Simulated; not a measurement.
Calculated with an electronic-structure code (gas phase, PBE0-D4/def2-TZVP geometries, no zero-point term in ΔE). CCSD(T)/CBS is the MP2 limit (def2-TZVPP, def2-QZVPP) plus CCSD(T) − MP2 in def2-TZVPP, frozen cores. This one scheme is used for every species. DFT in def2-TZVPP. B3LYP here is the variant with VWN-RPA as its local correlation; programs differ in this. HSE06 is defined as in plane-wave codes. One conformer a species, not always the lowest.

Reaction (substitution at a C–C bond): `C#CCOCC` + `CCC(=O)O` → `CCOCOC(=O)CC` + `C#C`

| level | ΔE (kJ/mol) | difference from CCSD(T)/CBS |
| --- | --- | --- |
| LDA (SPW92) | 41.9 | 11.2 |
| PBE-D4 | 39.0 | 8.3 |
| revPBE-D4 | 36.9 | 6.2 |
| BLYP-D4 | 31.2 | 0.5 |
| r2SCAN-D4 | 35.3 | 4.6 |
| B97M-V | 37.4 | 6.7 |
| PBE0-D4 | 39.6 | 8.9 |
| B3LYP-D4 | 32.4 | 1.7 |
| r2SCANh-D4 | 36.0 | 5.3 |
| r2SCAN0-D4 | 36.9 | 6.2 |
| HSE06-D4 | 39.8 | 9.1 |
| BHLYP-D4 | 31.8 | 1.1 |
| CAM-B3LYP-D4 | 30.6 | -0.1 |
| ωB97X-V | 30.6 | -0.1 |
| ωB97M-V | 32.4 | 1.7 |
| B2PLYP | 34.4 | 3.7 |
| PBE-QIDH | 39.0 | 8.3 |
| PBE | 42.5 | 11.8 |
| revPBE | 43.7 | 13.0 |
| BLYP | 36.8 | 6.1 |
| r2SCAN | 37.2 | 6.5 |
| B3LYP | 37.1 | 6.4 |
| r2SCANh | 37.9 | 7.2 |
| r2SCAN0 | 38.9 | 8.2 |
| HSE06 | 43.1 | 12.4 |
| BHLYP | 35.5 | 4.8 |
| CAM-B3LYP | 34.1 | 3.4 |
| RPA@PBE/def2-TZVPP | 23.3 | -7.4 |
| HF/def2-SVP | 28.7 | -2.0 |
| MP2/def2-SVP | 31.2 | 0.5 |
| CCSD/def2-SVP | 26.7 | -4.0 |
| CCSD(T)/def2-SVP | 25.2 | -5.5 |
| HF/def2-TZVPP | 30.8 | 0.1 |
| MP2/def2-TZVPP | 35.0 | 4.3 |
| SCS-MP2/def2-TZVPP | 32.0 | 1.3 |
| CCSD/def2-TZVPP | 30.4 | -0.3 |
| MP2/def2-QZVPP | 36.1 | 5.4 |
| SCS-MP2/def2-QZVPP | 33.2 | 2.5 |
| HF/CBS(def2) | 30.7 | 0.0 |
| MP2/CBS(def2) | 37.0 | 6.3 |
| CCSD(T)/CBS | 30.7 | 0 |

Largest T1 diagnostic among the species: 0.014.

Leaving LDA and LC-ωPBE aside and taking each functional with its dispersion term where it has one, the values spread over 9.3 kJ/mol, from ωB97X-V to HSE06-D4. The D4 term adds −4.7 kJ/mol with B3LYP and −3.3 kJ/mol with PBE0; it sums over pairs of atoms, weighted by their polarisabilities, and B3LYP, whose exchange is more repulsive, gets the larger term. At CCSD(T), def2-SVP lies −5.5 kJ/mol from the extrapolated value and def2-TZVPP −2.0 kJ/mol.

CCSD(T)/CBS has its own doubt, a few kJ/mol and more with outer-core shells, so smaller differences from it don't rank the levels.

Wall-clock times of runs on species here (4 to 21 atoms): revPBE-D4/def2-TZVPP single point (4 runs), 0.3 to 18 s each on 2 to 4 threads, plus one NVIDIA H100 GPU for one of the runs; r2SCAN0-D4/def2-TZVPP single point (4 runs), 0.6 to 15 s each on 2 to 4 threads, plus one NVIDIA H100 GPU for one of the runs; CCSD(T)/def2-SVP single point (4 runs), 0.25 to 13 s each on 2 to 4 threads, plus one NVIDIA H100 GPU for one of the runs; PBE0-D4/def2-TZVP vibrational analysis (3 runs), 6 s to 3.2 min each on 2 to 4 threads. They ran on AMD EPYC 7R13 or Arm Neoverse V1 (where recorded). Some hosts and some GPUs were shared, and the program was a development build.
